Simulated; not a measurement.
Task: Coulomb parameter of the 5d shell of the tantalum ion Ta+ in the model configuration [Xe] 4f14 5d3 6s1, as a second difference U = [E(n + 0.5) + E(n - 0.5) - 2 E(n)] / (0.5)^2 with all orbitals relaxed. "Bare": the charge of the atom changes with n. "Screened": the 6s shell takes up the change at fixed total charge, which measures U(5d,5d) + U(6s,6s) - 2 U(5d,6s). Method: scalar-relativistic Kohn-Sham, BLYP, spin-unpolarised, spherical densities, point nucleus; computed with a radial shooting solver on a logarithmic mesh with Libxc functionals. Estimate both.

Result: U(bare) = 8.919 eV, U(screened by 6s) = 0.681 eV, against the Slater integral F0(5d,5d) = 11.738 eV with frozen orbitals.

Time and hardware: 5 timed runs behind this took 0.17 to 0.19 s of wall time each (median 0.17 s), on one thread (processor not recorded).
